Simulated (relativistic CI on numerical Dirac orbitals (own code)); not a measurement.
## Pu3+: 5f valence photoemission

Computed with this model: Dirac-Coulomb-Breit CI, KLI orbitals optimised for each configuration, model QED (radiative potential, 1s self-energy scaled to tabulated hydrogen-like ionisation energies), valence Slater integrals scaled by 0.8, multiplet model of photoemission in the sudden approximation; configurations [Rn] 5f5 → [Rn] 5f4; 300 K; Lorentzian 0.2 eV and Gaussian 0.3 eV FWHM. Energies are those of the free ion, without screening or charge transfer. The energies are binding energies and can lie tens of eV above those of solids. S is read from ⟨S²⟩ = S(S + 1).

free ion: ground-state S = 2.24, centroid 33.87 eV. Peaks (eV, height): 32.9 (100), 34.3 (41), 35.0 (28), 36.2 (11), 36.4 (11).

Strongest unbroadened transitions for free ion:

```tsv
Energy (eV)	Relative strength
32.88	100.0
33.45	18.2
33.94	0.7
34.26	36.0
34.47	4.8
34.58	1.1
34.76	1.0
34.91	8.8
34.96	1.4
35.01	16.5
35.36	0.6
35.75	2.2
35.80	0.6
35.83	1.5
36.13	7.0
36.37	2.4
36.52	6.3
36.85	1.1
```
